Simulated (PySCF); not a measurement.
silicon monoxide (OSi), singlet, geometry from GFN2-xTB; PySCF with DF-MP2/cc-pVTZ.

Starting point, a job that works:

Input for PySCF:
```python
from pyscf import gto, scf, mp

mol = gto.M(
    atom='''
Si   -0.000000   -0.000000   -0.548582
O     0.000000    0.000000    0.960019
''',
    basis='cc-pvtz',
    charge=0,
    spin=0,
    verbose=4,
)

mf = scf.RHF(mol)
mf = mf.density_fit(auxbasis='def2-universal-jkfit')
mf.kernel()

pt = mp.MP2(mf, frozen=6)
pt.kernel()
print('E(MP2) = %.10f' % pt.e_tot)
```

It converges to -364.17523 Eh.

Edit:
```diff
-pt = mp.MP2(mf, frozen=6)
+pt = mp.MP2(mf)
 pt.kernel()
```

Q: What happens when this is run?

A: frozen was left out, so core electrons are correlated in a valence basis. The run ends without an error, but with the wrong result: -364.24311 Eh against -364.17523 Eh for the correct input (-42.60 kcal/mol). Signs: MP2 correlation energy -0.4042 Eh in place of -0.3363 Eh.

Edit:
```diff
-pt = mp.MP2(mf, frozen=6)
+pt = mp.MP2(mf)
 pt.kernel()
+pt.frozen = 6
 print('E(MP2) = %.10f' % pt.e_tot)
```

Q: Predict the outcome of the edited job.

A: frozen was set behind kernel(). The run ends without an error, but with the wrong result: -364.24311 Eh against -364.17523 Eh for the correct input (-42.60 kcal/mol). Signs: MP2 correlation energy -0.4042 Eh in place of -0.3363 Eh.

Edit:
```diff
-pt = mp.MP2(mf, frozen=6)
+pt = mf.MP2(frozen=6)
 pt.kernel()
```

Q: Predict the outcome of the edited job.

A: frozen was passed through mf.MP2(...) on a density-fitted mean field. The run ends without an error, but with the wrong result: -364.24311 Eh against -364.17523 Eh for the correct input (-42.60 kcal/mol). Signs: MP2 correlation energy -0.4042 Eh in place of -0.3363 Eh.

Edit:
```diff
 pt.kernel()
-print('E(MP2) = %.10f' % pt.e_tot)
+print('E(MP2) = %.10f' % pt.e_corr)
```

Q: What happens when this is run?

A: pt.e_corr was printed as the total energy. The run ends without an error and prints the correlation energy, -0.33629 Eh, under the name of the total, which is -364.17523 Eh.
